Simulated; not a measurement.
Input (B3LYP-D3(BJ)/def2-TZVP):

Input:
```yaml
crystal:
  periodic: [false, false, false]
  atoms:
    - {symbol: La, position_ang: [0.15029039, 0.34982093, 0.28191232]}
    - {symbol: O, position_ang: [1.39204859, -0.07042239, -1.43576736]}
    - {symbol: H, position_ang: [2.20225247, 0.40820077, -1.66057242]}
    - {symbol: O, position_ang: [-1.68073702, -0.51895036, 1.03121631]}
    - {symbol: H, position_ang: [-2.13407099, -0.23814463, 1.83861991]}
basis:
  gaussian:
    orbitals: def2-TZVP
hamiltonian:
  xc: b3lyp
  dispersion: d3bj
magnetization: {spin_polarized: true, initial_magnetization: 1}
relax: {f_tol: 0.002, max_steps: 150}
```

Output:

```
Functional definition: B3LYP
integrals: 0.03 GiB planned
737 factors; their error is unknown
mean field: 0.42 GiB planned
mean field evaluation 1: about -4974.0013 eV, gradient 6.8e1 eV
mean field evaluation 2: about -4757.0957 eV, gradient 1.9e2 eV
mean field evaluation 4: about -4989.8246 eV, gradient 6.8e0 eV
mean field evaluation 8: about -4990.0929 eV, gradient 1.1e-1 eV
mean field evaluation 16: about -4990.1076 eV, gradient 3.1e-4 eV
mean field evaluation 32: about -4989.6597 eV, gradient 3.1e0 eV
mean field -4990.10764367 eV, -183.3830734886 hartree, gradient 1.8e-5 eV, S^2 0.750293; 5 other end points of the search recorded, 0 dependent functions left out
the calculation of the forces begins
reference -4990.10791692 eV, -183.3830835302 hartree; 15, 14 occupied and 99, 100 virtual orbitals, 737 factors
relax step   1: F+E_penalty+E_count = -4990.24865725 eV  Δ(F+E_penalty+E_count) = +0.000e0 eV  max|allowed force component| = 1.002e0 eV/Å  Δτ_max = 0.0000 Å  (68 SCF iters, accepted)
these checks for a lower state are left out or cut short: starts, cluster_reference, orbital_swaps, neighbouring_geometries, increment
integrals: 0.03 GiB planned
737 factors; their error is unknown
mean field: 0.42 GiB planned
mean field -4990.25243329 eV, -183.3883944088 hartree, gradient 4.0e-5 eV, S^2 0.750372; 0 other end points of the search recorded, 0 dependent functions left out
the calculation of the forces begins
reference -4990.25270570 eV, -183.3884044196 hartree; 15, 14 occupied and 99, 100 virtual orbitals, 737 factors
relax step   2: F+E_penalty+E_count = -4990.40112943 eV  Δ(F+E_penalty+E_count) = -1.525e-1 eV  max|allowed force component| = 5.254e-1 eV/Å  Δτ_max = 0.1947 Å  (41 SCF iters, accepted)
these checks for a lower state are left out or cut short: starts, cluster_reference, orbital_swaps, neighbouring_geometries, increment
integrals: 0.03 GiB planned
737 factors; their error is unknown
mean field: 0.42 GiB planned
mean field -4990.36238140 eV, -183.3924349274 hartree, gradient 2.2e-5 eV, S^2 0.750387; 0 other end points of the search recorded, 0 dependent functions left out
the calculation of the forces begins
reference -4990.36265360 eV, -183.3924449303 hartree; 15, 14 occupied and 99, 100 virtual orbitals, 737 factors
relax step   3: F+E_penalty+E_count = -4990.51394522 eV  Δ(F+E_penalty+E_count) = -1.128e-1 eV  max|allowed force component| = 1.287e0 eV/Å  Δτ_max = 0.1958 Å  (40 SCF iters, accepted)
these checks for a lower state are left out or cut short: starts, cluster_reference, orbital_swaps, neighbouring_geometries, increment
integrals: 0.03 GiB planned
737 factors; their error is unknown
mean field: 0.42 GiB planned
mean field -4990.45077482 eV, -183.3956833257 hartree, gradient 1.4e-5 eV, S^2 0.750393; 0 other end points of the search recorded, 0 dependent functions left out
the calculation of the forces begins
reference -4990.45104504 eV, -183.3956932561 hartree; 15, 14 occupied and 99, 100 virtual orbitals, 737 factors
relax step   4: F+E_penalty+E_count = -4990.60352359 eV  Δ(F+E_penalty+E_count) = -8.958e-2 eV  max|allowed force component| = 1.108e0 eV/Å  Δτ_max = 0.1483 Å  (40 SCF iters, accepted)
these checks for a lower state are left out or cut short: starts, cluster_reference, orbital_swaps, neighbouring_geometries, increment
integrals: 0.03 GiB planned
737 factors; their error is unknown
mean field: 0.42 GiB planned
mean field evaluation 64: about -4990.6177 eV, gradient 4.0e-2 eV
mean field -4990.63302551 eV, -183.4023809149 hartree, gradient 3.4e-5 eV, S^2 0.750381; 0 other end points of the search recorded, 0 dependent functions left out
the calculation of the forces begins
reference -4990.63329427 eV, -183.4023907918 hartree; 15, 14 occupied and 99, 100 virtual orbitals, 737 factors
relax step   5: F+E_penalty+E_count = -4990.78477135 eV  Δ(F+E_penalty+E_count) = -1.812e-1 eV  max|allowed force component| = 2.236e-1 eV/Å  Δτ_max = 0.2000 Å  (40 SCF iters, accepted)
these checks for a lower state are left out or cut short: starts, cluster_reference, orbital_swaps, neighbouring_geometries, increment
integrals: 0.03 GiB planned
737 factors; their error is unknown
mean field: 0.42 GiB planned
mean field -4990.66789861 eV, -183.4036624779 hartree, gradient 3.0e-5 eV, S^2 0.750403; 0 other end points of the search recorded, 0 dependent functions left out
the calculation of the forces begins
reference -4990.66816602 eV, -183.4036723050 hartree; 15, 14 occupied and 99, 100 virtual orbitals, 737 factors
relax step   6: F+E_penalty+E_count = -4990.81905028 eV  Δ(F+E_penalty+E_count) = -3.428e-2 eV  max|allowed force component| = 1.669e-1 eV/Å  Δτ_max = 0.0657 Å  (36 SCF iters, accepted)
these checks for a lower state are left out or cut short: starts, cluster_reference, orbital_swaps, neighbouring_geometries, increment
integrals: 0.03 GiB planned
737 factors; their error is unknown
mean field: 0.42 GiB planned
mean field -4990.68301219 eV, -183.4042178916 hartree, gradient 3.3e-5 eV, S^2 0.750409; 0 other end points of the search recorded, 0 dependent functions left out
the calculation of the forces begins
reference -4990.68327955 eV, -183.4042277168 hartree; 15, 14 occupied and 99, 100 virtual orbitals, 737 factors
relax step   7: F+E_penalty+E_count = -4990.83409940 eV  Δ(F+E_penalty+E_count) = -1.505e-2 eV  max|allowed force component| = 1.546e-1 eV/Å  Δτ_max = 0.0568 Å  (36 SCF iters, accepted)
these checks for a lower state are left out or cut short: starts, cluster_reference, orbital_swaps, neighbouring_geometries, increment
integrals: 0.03 GiB planned
737 factors; their error is unknown
mean field: 0.42 GiB planned
mean field -4990.68606152 eV, -183.4043299525 hartree, gradient 9.2e-6 eV, S^2 0.750411; 0 other end points of the search recorded, 0 dependent functions left out
the calculation of the forces begins
reference -4990.68632871 eV, -183.4043397716 hartree; 15, 14 occupied and 99, 100 virtual orbitals, 737 factors
relax step   8: F+E_penalty+E_count = -4990.83720629 eV  Δ(F+E_penalty+E_count) = -3.107e-3 eV  max|allowed force component| = 1.205e-1 eV/Å  Δτ_max = 0.0117 Å  (38 SCF iters, accepted)
these checks for a lower state are left out or cut short: starts, cluster_reference, orbital_swaps, neighbouring_geometries, increment
integrals: 0.03 GiB planned
737 factors; their error is unknown
mean field: 0.42 GiB planned
mean field evaluation 96: about -4990.6964 eV, gradient 2.5e-1 eV
mean field -4990.71232859 eV, -183.4052952495 hartree, gradient 8.8e-6 eV, S^2 0.750435; 0 other end points of the search recorded, 0 dependent functions left out
the calculation of the forces begins
reference -4990.71259235 eV, -183.4053049425 hartree; 15, 14 occupied and 99, 100 virtual orbitals, 737 factors
relax step   9: F+E_penalty+E_count = -4990.86454331 eV  Δ(F+E_penalty+E_count) = -2.734e-2 eV  max|allowed force component| = 3.684e-1 eV/Å  Δτ_max = 0.1956 Å  (40 SCF iters, accepted)
these checks for a lower state are left out or cut short: starts, cluster_reference, orbital_swaps, neighbouring_geometries, increment
integrals: 0.03 GiB planned
737 factors; their error is unknown
mean field: 0.42 GiB planned
mean field -4990.71807610 eV, -183.4055064666 hartree, gradient 1.4e-5 eV, S^2 0.750437; 0 other end points of the search recorded, 0 dependent functions left out
the calculation of the forces begins
reference -4990.71833925 eV, -183.4055161372 hartree; 15, 14 occupied and 99, 100 virtual orbitals, 737 factors
relax step  10: F+E_penalty+E_count = -4990.87077493 eV  Δ(F+E_penalty+E_count) = -6.232e-3 eV  max|allowed force component| = 3.375e-2 eV/Å  Δτ_max = 0.0603 Å  (35 SCF iters, accepted)
these checks for a lower state are left out or cut short: starts, cluster_reference, orbital_swaps, neighbouring_geometries, increment
integrals: 0.03 GiB planned
737 factors; their error is unknown
mean field: 0.42 GiB planned
mean field -4990.71900647 eV, -183.4055406570 hartree, gradient 7.4e-6 eV, S^2 0.750441; 0 other end points of the search recorded, 0 dependent functions left out
the calculation of the forces begins
reference -4990.71926996 eV, -183.4055503401 hartree; 15, 14 occupied and 99, 100 virtual orbitals, 737 factors
relax step  11: F+E_penalty+E_count = -4990.87161084 eV  Δ(F+E_penalty+E_count) = -8.359e-4 eV  max|allowed force component| = 1.558e-2 eV/Å  Δτ_max = 0.0131 Å  (35 SCF iters, accepted)
these checks for a lower state are left out or cut short: starts, cluster_reference, orbital_swaps, neighbouring_geometries, increment
integrals: 0.03 GiB planned
737 factors; their error is unknown
mean field: 0.42 GiB planned
mean field -4990.71914356 eV, -183.4055456949 hartree, gradient 1.6e-5 eV, S^2 0.750441; 0 other end points of the search recorded, 0 dependent functions left out
the calculation of the forces begins
reference -4990.71940715 eV, -183.4055553815 hartree; 15, 14 occupied and 99, 100 virtual orbitals, 737 factors
relax step  12: F+E_penalty+E_count = -4990.87176224 eV  Δ(F+E_penalty+E_count) = -1.514e-4 eV  max|allowed force component| = 1.163e-2 eV/Å  Δτ_max = 0.0055 Å  (36 SCF iters, accepted)
these checks for a lower state are left out or cut short: starts, cluster_reference, orbital_swaps, neighbouring_geometries, increment
integrals: 0.03 GiB planned
737 factors; their error is unknown
mean field: 0.42 GiB planned
mean field evaluation 128: about -4990.7193 eV, gradient 2.2e-3 eV
mean field -4990.71931032 eV, -183.4055518231 hartree, gradient 2.2e-5 eV, S^2 0.750443; 0 other end points of the search recorded, 0 dependent functions left out
the calculation of the forces begins
reference -4990.71957376 eV, -183.4055615045 hartree; 15, 14 occupied and 99, 100 virtual orbitals, 737 factors
relax step  13: F+E_penalty+E_count = -4990.87201396 eV  Δ(F+E_penalty+E_count) = -2.517e-4 eV  max|allowed force component| = 4.374e-3 eV/Å  Δτ_max = 0.0155 Å  (35 SCF iters, accepted)
these checks for a lower state are left out or cut short: starts, cluster_reference, orbital_swaps, neighbouring_geometries, increment
integrals: 0.03 GiB planned
737 factors; their error is unknown
mean field: 0.42 GiB planned
mean field -4990.71931004 eV, -183.4055518129 hartree, gradient 2.2e-5 eV, S^2 0.750445; 0 other end points of the search recorded, 0 dependent functions left out
the calculation of the forces begins
reference -4990.71957335 eV, -183.4055614894 hartree; 15, 14 occupied and 99, 100 virtual orbitals, 737 factors
relax step  14: F+E_penalty+E_count = -4990.87210407 eV  Δ(F+E_penalty+E_count) = -9.011e-5 eV  max|allowed force component| = 4.573e-3 eV/Å  Δτ_max = 0.0163 Å  (35 SCF iters, accepted)
these checks for a lower state are left out or cut short: starts, cluster_reference, orbital_swaps, neighbouring_geometries, increment
integrals: 0.03 GiB planned
737 factors; their error is unknown
mean field: 0.42 GiB planned
mean field -4990.71930993 eV, -183.4055518088 hartree, gradient 2.1e-5 eV, S^2 0.750445; 0 other end points of the search recorded, 0 dependent functions left out
the calculation of the forces begins
reference -4990.71957324 eV, -183.4055614853 hartree; 15, 14 occupied and 99, 100 virtual orbitals, 737 factors
relax step  15: F+E_penalty+E_count = -4990.87210449 eV  Δ(F+E_penalty+E_count) = -4.143e-7 eV  max|allowed force component| = 7.341e-4 eV/Å  Δτ_max = 0.0005 Å  (26 SCF iters, accepted)
integrals: 0.03 GiB planned
737 factors; their error is unknown
mean field: 0.42 GiB planned
mean field evaluation 160: about -4990.7193 eV, gradient 2.4e-4 eV
mean field -4990.71930993 eV, -183.4055518088 hartree, gradient 2.0e-5 eV, S^2 0.750445; 5 other end points of the search recorded, 0 dependent functions left out
the calculation of the forces begins
reference -4990.71957324 eV, -183.4055614853 hartree; 15, 14 occupied and 99, 100 virtual orbitals, 737 factors
Total energy: -4990.87236780 eV, -183.4111765817 hartree
Atom 0 at     0.402147     0.903733     0.696317 Å, force    -0.000056    -0.000107    -0.000085 eV/Å
Atom 1 at     1.412516     0.238500    -1.089858 Å, force    -0.000048     0.000003     0.000734 eV/Å
Atom 2 at     1.648051    -0.236746    -1.886938 Å, force    -0.000004    -0.000030    -0.000537 eV/Å
Atom 3 at    -1.400845    -0.178625     1.177482 Å, force     0.000332     0.000589    -0.000277 eV/Å
Atom 4 at    -2.132086    -0.796358     1.158405 Å, force    -0.000224    -0.000455     0.000165 eV/Å
Dipole moment:     0.025058     0.055237     0.041255 e Å
```
